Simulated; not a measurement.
Calculated with an electronic-structure code (gas phase, PBE0-D4/def2-TZVP geometries, no zero-point term in ΔE). CBS: MP2 limit from def2 TZ/QZ plus the TZ coupled-cluster correction, frozen cores. Functionals use def2-TZVPP. For Ga, Se outer-core shells are correlated without core-valence functions, which leaves a few kJ/mol of doubt a bond. Scalar relativity is left out up to krypton. One conformer a species, not always the lowest.

`C[Si](F)(Cl)C#N` + `[F][GaH][SeH]` → `N#C[SiH](F)Cl` + `C[Se][GaH][F]`  (redistribution)

`C[Si](F)(Cl)C#N`:

```xyz
9

C     0.421    0.572    1.055
Si   -0.289   -0.601   -0.161
F     0.452   -1.999   -0.113
Cl   -2.271   -0.913    0.123
C    -0.080    0.028   -1.883
N     0.065    0.468   -2.937
H     1.488    0.712    0.864
H    -0.077    1.541    0.981
H     0.292    0.190    2.070
```

`[F][GaH][SeH]`:

Z-matrix (Å, degrees):
```
Ga
F 1 1.754
Se 1 2.307 2 112.0
H 1 1.550 2 118.1 3 -180.0
H 3 1.470 1 91.4 2 179.9
```

`N#C[SiH](F)Cl`:

Cartesian coordinates in Å:
```
N -1.823 1.641 0.086
C -0.947 0.895 0.054
Si 0.457 -0.288 -0.060
F 1.410 0.005 1.164
Cl -0.282 -2.159 0.075
H 1.185 -0.093 -1.319
```

`C[Se][GaH][F]`:

Cartesian coordinates in Å:
```
C 1.248 0.267 -0.636
Se -0.275 -0.857 -1.163
Ga -1.621 -0.454 0.651
F -0.880 0.648 1.812
H 2.125 -0.372 -0.562
H 1.045 0.744 0.320
H 1.392 1.018 -1.410
H -3.035 -0.994 0.987
```

```
          species  B97M-V energy (Eh)
`C[Si](F)(Cl)C#N`          -982.32818
  `[F][GaH][SeH]`         -4426.73378
  `N#C[SiH](F)Cl`          -942.97215
  `C[Se][GaH][F]`         -4466.06051
```

(1) Work out ΔE.

Largest T1 diagnostic among the species: 0.012.

Results:

(1) ΔE = (-942.97215) + (-4466.06051) − (-982.32818) − (-4426.73378) = 0.02930 Eh = +76.9 kJ/mol. CCSD(T)/CBS gives +67.9 kJ/mol.

From PBE to PBE0 (25 % exact exchange), in def2-TZVPP and without D4, ΔE moves by +3.8 kJ/mol. Leaving LDA and LC-ωPBE aside and taking each functional with its dispersion term where it has one, the values, not all of them listed here, spread over 13.2 kJ/mol, from BLYP-D4 to B97M-V. LDA lies +6.9 kJ/mol from PBE without D4.

Wall times of runs on species here (5 to 9 atoms): BLYP-D4/def2-TZVPP single point (4 runs), 1.5 to 3.1 s each on 2 to 4 threads; PBE0-D4/def2-TZVPP single point (4 runs), 2.1 to 5.5 s each on 2 to 4 threads; PBE0-D4/def2-TZVP relaxation (4 runs), 19 s to 2 min each on 2 to 4 threads, plus one NVIDIA H100 GPU for one of the runs; PBE0-D4/def2-TZVP vibrational analysis (4 runs), 61 s to 2.2 min each on 2 to 4 threads, plus one NVIDIA H100 GPU for one of the runs. The processor was AMD EPYC 7R13 (where recorded). Some hosts and some GPUs were shared, so the times are rough. The program was a development build.
